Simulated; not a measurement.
Reactions of C₃H₆F₂Si (`C=CC[SiH](F)F`).

Calculated with an electronic-structure code (gas phase, PBE0-D4/def2-TZVP geometries, no zero-point term in ΔE). CCSD(T)/CBS adds triple-zeta CCSD(T) − MP2 to the extrapolated MP2 energy (def2 sets, frozen cores). This one scheme is used for every species, atoms too. No spin–orbit coupling; open shells (•) take unrestricted orbitals. Spin–orbit coupling would lower the free atoms: a little for C, F, Si. For Ge outer-core shells are correlated without core-valence functions, so the limit isn't a true one: a few kJ/mol of doubt a bond, and 10 to 20 or more in all where bonds break to atoms. Scalar relativity is left out up to krypton. Each species was taken in one conformer, which may not be the lowest.

| reaction | CCSD(T)/CBS(def2) (eV) |
| --- | --- |
| `C=CC[SiH](F)F` → `F/C=C(\[SiH3])CF` | ? |
| `C=CC[SiH](F)F` + H₂O → `OC[SiH](F)F` + `C=C` | ? |
| `C=CC[SiH](F)F` + `C=C[CH2][GeH3]` → `F[SiH](F)[GeH3]` + `C=CCCC=C` | 0.34 |
| `C=CC[SiH](F)F` + `O[SiH](O)O` → `O[SiH](O)O[SiH](F)F` + `C=CC` | -1.39 |
| `C=CC[SiH](F)F` → `FC1(F)CC[SiH2]1` | 4.35 |
| `C=CC[SiH](F)F` + `[SiH3]N[CH2][GeH3]` → `F[SiH](F)[CH2][GeH3]` + `C=CCN[SiH3]` | -0.28 |
| `C=CC[SiH](F)F` + `C[SiH2]O[SiH3]` → `C[SiH2][SiH](F)F` + `C=CCO[SiH3]` | ? |
| `C=CC[SiH](F)F` → 3 C• + 2 F• + 6 H• + Si• | 51.79 |
| `C=CC[SiH](F)F` + HCl → `C=CC[SiH](F)Cl` + H–F | 0.46 |
| `C=CC[SiH](F)F` + `OCF` → `C=CCOCF` + `F[SiH2]F` | 0.90 |

Problem. Fill in the missing values. (An estimate is asked.)

Solution. The program gave: `C=CC[SiH](F)F` → `F/C=C(\[SiH3])CF`: +4.73 eV; `C=CC[SiH](F)F` + H₂O → `OC[SiH](F)F` + `C=C`: +0.96 eV; `C=CC[SiH](F)F` + `C[SiH2]O[SiH3]` → `C[SiH2][SiH](F)F` + `C=CCO[SiH3]`: +2.32 eV.

Largest T1 diagnostic: 0.012, for `F[SiH](F)[GeH3]`.

Wall times of runs on species here (2 to 16 atoms): PBE0-D4/def2-TZVP relaxation (24 runs), 0.65 to 67 s each on 2 to 4 threads, plus one NVIDIA H100 GPU for 4 of the runs; PBE0-D4/def2-TZVP vibrational analysis (18 runs), 0.8 s to 6.1 min each on 2 to 4 threads, plus one NVIDIA H100 GPU for 2 of the runs. They ran on various AMD EPYC, Arm Neoverse and Intel Xeon processors (where recorded). Some hosts and some GPUs were shared with other jobs. The program was a development build.
